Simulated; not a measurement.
Reactions of CH8GeO2Si, SMILES `O[SiH2][CH2][GeH2][OH]`.

Computed with an electronic-structure code on PBE0-D4/def2-TZVP structures; ΔE is electronic, products minus reactants. CBS: MP2 limit from def2 TZ/QZ plus the TZ coupled-cluster correction, frozen cores. This one scheme is used for every species. Open shells (•) are unrestricted, without spin–orbit coupling. def2 core potentials past Kr. For Ge, I outer-core shells are correlated without core-valence functions, which leaves a few kJ/mol of doubt a bond. Scalar relativity is left out up to krypton. One conformer a species, not always the lowest.

Question: Order these by ΔE at CCSD(T)/CBS, lowest first. (An estimate is asked.)
A. `O[SiH2][CH2][GeH2][OH]` → `[GeH2]` + `OC[SiH2]O`
B. `O[SiH2][CH2][GeH2][OH]` + HI → `[OH][GeH2][I]` + `C[SiH2]O`
C. `O[SiH2][CH2][GeH2][OH]` + `FCO[SiH3]` → `O[SiH2]OCF` + `[OH][GeH2][CH2][SiH3]`
D. `O[SiH2][CH2][GeH2][OH]` → `[CH2]` (triplet) + `O[SiH2][GeH2][OH]`
E. `O[SiH2][CH2][GeH2][OH]` + H₂ → `O[SiH2][CH2][GeH3]` + H₂O
F. `O[SiH2][CH2][GeH2][OH]` → `[CH2][GeH2][OH]`• + `O[SiH2]`•
G. `O[SiH2][CH2][GeH2][OH]` → `[OH][GeH]` + `C[SiH2]O`
H. `O[SiH2][CH2][GeH2][OH]` → `C[SiH](O)[GeH2][OH]`

Answer: B (-71.1 kJ/mol), C (+1.0 kJ/mol), H (+15.9 kJ/mol), E (+25.7 kJ/mol), G (+119.9 kJ/mol), A (+328.7 kJ/mol), F (+426.5 kJ/mol), D (+500.3 kJ/mol).

Largest T1 diagnostic: 0.016, for `[OH][GeH]`.

Wall times of runs on species here (2 to 13 atoms): PBE0-D4/def2-TZVP relaxation (18 runs), 0.15 s to 2.8 min each on 2 to 4 threads, plus one NVIDIA H100 GPU for 2 of the runs; PBE0-D4/def2-TZVP vibrational analysis (14 runs), 0.15 s to 4.9 min each on 2 to 4 threads. They ran on various AMD EPYC and Arm Neoverse processors (where recorded). Some hosts and some GPUs were shared, so the times are rough. The program was a development build.
